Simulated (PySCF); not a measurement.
NMR parameters of PdCpBr(PH3)

PdCpBr(PH3), C5H8BrPPd, point group C1.

Bonds: Pd1-C2, Pd1-C3, Pd1-C4, Pd1-C5, Pd1-C6, Pd1-Br12, Pd1-P13, C2-C3, C2-C6, C3-C4, C4-C5, C5-C6. C2 carries H7; C3 carries H8; C4 carries H9; C5 carries H10; C6 carries H11; P13 carries H14, H15, H16.

GIAO calculations in PySCF on the PBE0-D3(BJ)/def2-SVP structure: isolated species, scalar relativity only through the core potential, equivalent atoms averaged; basis pcSseg-1 (def2-TZVP on Pd).

(1) Give the isotropic shieldings (ppm) with KT2, PBE0.

(2) And the chemical shifts, against references computed in the same way?

(3) Which part of the shielding of Br12 depends on the functional?

## Answers

(1) 
```csv
atoms,environment,KT2,PBE0
Br12,bromine bonded to Pd,3232,3460
P13,"phosphorus bonded to Pd, 3 H",474.9,454.3
C2/C3/C4/C5/C6,"carbon bonded to 2 C, Pd, H",87.0,80.9
H7/H8/H9/H10/H11,"hydrogen on a carbon bonded to 2 C, Pd",25.59,25.61
H14/H15/H16,hydrogen on a phosphorus bonded to Pd,26.79,27.05
HOMO–LUMO gap (eV),–,1.44,3.37
```

(2) 
```
           atoms  nucleus, reference     KT2    PBE0
            Br12           79Br, HBr    -655    -876
             P13          31P, H3PO4  -149.5  -144.2
  C2/C3/C4/C5/C6            13C, TMS    96.2   103.5
H7/H8/H9/H10/H11             1H, TMS    5.59    5.65
     H14/H15/H16             1H, TMS    4.38    4.21
```

(3) Diamagnetic: KT2 3128, PBE0 3124 ppm; paramagnetic: KT2 104, PBE0 336 ppm. The diamagnetic part, set mainly by inner electrons, hardly moves; the paramagnetic part goes with low-lying magnetically allowed excitations and carries the spread.

Pd is described by an effective core potential, so it has no shielding of its own here; spin–orbit effects on the atoms bonded to it, which can be large, are absent, and the values of these neighbours are rough. Relativistic effects, spin–orbit coupling among them, are left out; they matter for Br and for the light atoms bonded to it. Experimental scales use liquid or dissolved standards, which lie at an offset from isolated H3PO4.

Wall times with 16 atoms in the input: KT2/pcSseg-1 Pd:def2-TZVP NMR shielding, 2 min; PBE0/pcSseg-1 Pd:def2-TZVP NMR shielding, 2.2 min. They ran on one thread of Arm Neoverse N1. This isn't a like-for-like benchmark. The hosts were shared with other jobs.
